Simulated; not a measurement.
`N[Si]F` + `CNC` → `CN(C)[Si]N` + H–F at 700 K and 1 bar (ligand exchange at the Si–F bond).

Computed with an electronic-structure code on PBE0-D4/def2-TZVP structures; ΔE is electronic, products minus reactants. CCSD(T)/CBS adds triple-zeta CCSD(T) − MP2 to the extrapolated MP2 energy (def2 sets, frozen cores). This one scheme is used for every species. Each species was taken in one conformer, which may not be the lowest.

| species | CCSD(T)/CBS energy (Eh) | H − E (kJ/mol) | S (J/(mol·K)) |
| --- | --- | --- | --- |
| `N[Si]F` | -444.84306 | 116.9 | 330.3 |
| `CNC` | -135.00321 | 296.9 | 352.4 |
| `CN(C)[Si]N` | -479.42289 | 370.5 | 474.4 |
| H–F | -100.39570 | 45.2 | 198.5 |

H − E and S are ideal-gas, rigid-rotor, harmonic terms from PBE0-D4/def2-TZVP, for one conformer and one mirror image of each species. 1 Eh = 2625.50 kJ/mol, R = 8.31446 J/(mol·K).

Task: By hand: ΔE, ΔH, ΔS and ΔG.

Result: ΔE = (-479.42289) + (-100.39570) − (-444.84306) − (-135.00321) = 0.02768 Eh = 72.7 kJ/mol. Δ(H − E) = 370.5 + 45.2 − 116.9 − 296.9 = 1.9, so ΔH = 74.6 kJ/mol. ΔS = 474.4 + 198.5 − 330.3 − 352.4 = -9.8 J/(mol·K). ΔG = 74.6 − 700 × (-9.8)/1000 = 81.5 kJ/mol.

Task: By hand: the equilibrium constant, and the temperature at which ΔG would vanish if ΔH and ΔS stayed fixed.

Result: log₁₀ K = −ΔG/(RT ln 10) = -6.1. ΔH and −TΔS have one sign here, so there is no such temperature.

The number of gas molecules stays the same, so ΔS is small and ΔH decides. A doubt of 5 kJ/mol in ΔE shifts log₁₀ K by 0.4 here. Other conformers and mirror images would add mixing entropy, several J/(mol·K) or more a flexible species. These are equilibria of isolated gas molecules and say nothing of rates. Largest T1 diagnostic: 0.014 (customary marks: 0.02 for closed shells, 0.045 for open ones).

ΔS is within the doubt of such terms, so its sign, and with it that verdict, could turn.

Wall times of runs on species here (2 to 13 atoms): PBE0-D4/def2-TZVP relaxation (4 runs), 0.76 to 41 s each; PBE0-D4/def2-TZVP vibrational analysis (4 runs), 1.2 s to 3.4 min each. They ran on 2 to 4 threads of Arm Neoverse V1 (where recorded). Some hosts were shared, and the program was a development build.
